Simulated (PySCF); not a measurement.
**How methods differ on the ionisation energy of Ac⁴⁹⁺**

Ac⁴⁹⁺ [Kr] 4d4 (5D) → Ac⁵⁰⁺ [Kr] 4d3 (4F), as a difference of total energies. Calculation: PySCF 2.14, in an uncontracted even-tempered set (18 s from 6.4 bohr⁻², ratio 2.5; 14 p from 8.3 bohr⁻², ratio 2.5; 8 d from 8.3 bohr⁻², ratio 2.5; 4 f from 35 bohr⁻², ratio 2.7; 3 g from 53 bohr⁻², ratio 2.7); the spin-free X2C one-electron Hamiltonian (Gaussian nucleus). Correlated levels: outer shells: [Ar] 3d10 frozen; virtual orbitals above 40 to 60 times the deepest correlated orbital energy dropped. The calculations carry no spin-orbit coupling.

| method | ionisation energy (eV) |
| --- | --- |
| UHF | 2738.8 |
| LDA | 2739.9 |
| PBE | 2739.8 |
| PBE0 | 2740.0 |
| r2SCAN | 2739.8 |
| MP2 (outer shells) | 2738.9 |
| SCS-MP2 (outer shells) | 2738.6 |

Spin-orbit coupling is strong in these open shells (close to jj coupling). The scalar numbers leave it out and a first-order estimate fails, so it can dominate the gap to the real levels.

Breit and QED terms and the two-electron picture change are absent.

For comparison: 2762 ± 4 eV (theoretical estimate listed by NIST; NIST Atomic Spectra Database, ionization energies).
